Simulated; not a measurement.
Input (RI-MP2/def2-TZVPP):
A basis named .json is the Basis Set Exchange file of that set.

Input:
```yaml
crystal:
  periodic: [false, false, false]
  atoms:
    - {symbol: S, position_ang: [0.00000000, 0.00000000, -0.00000000]}
    - {symbol: H, position_ang: [1.41402883, -0.00613539, 0.00185772]}
    - {symbol: H, position_ang: [-1.41402883, 0.00613539, -0.00185772]}
    - {symbol: H, position_ang: [0.00615167, 1.41397409, -0.01257224]}
    - {symbol: H, position_ang: [-0.00615167, -1.41397409, 0.01257224]}
    - {symbol: H, position_ang: [-0.00180308, 0.01258019, 1.41398625]}
    - {symbol: H, position_ang: [0.00180308, -0.01258019, -1.41398625]}
basis:
  gaussian:
    orbitals: def2-TZVPP
    fitting: {mean_field: def2-universal-jkfit, correlation: def2-TZVPP-RIFIT.json}
magnetization: {spin_polarized: false}
correlation: {method: mp2, electrons: outside_noble_gas}
```

Output:

```
Functional definition: HF
integrals: 0.04 GiB planned
236 factors; integrals over basis functions are off by at most 1.3e0 eV
303 factors; integrals over basis functions are off by at most 7.0e-1 eV
mean field: 0.17 GiB planned
mean field evaluation 1: about -10904.6099 eV, gradient 1.6e1 eV
mean field evaluation 2: about -10905.5079 eV, gradient 5.0e0 eV
mean field evaluation 4: about -10905.5968 eV, gradient 1.3e-1 eV
mean field evaluation 8: about -10905.5970 eV, gradient 2.1e-6 eV
mean field -10905.59699797 eV, -400.7732975963 hartree, gradient 2.1e-6 eV, S^2 0.000000; 0 other end points of the search recorded, 0 dependent functions left out
5 core orbitals not correlated
reference -10905.59699797 eV, -400.7732975963 hartree; 6, 6 occupied and 115, 115 virtual orbitals, 303 factors
second order -7.58178882 eV of doubles, -0.00000000 eV of singles
Total energy: -10913.17878679 eV, -401.0519231964 hartree
```
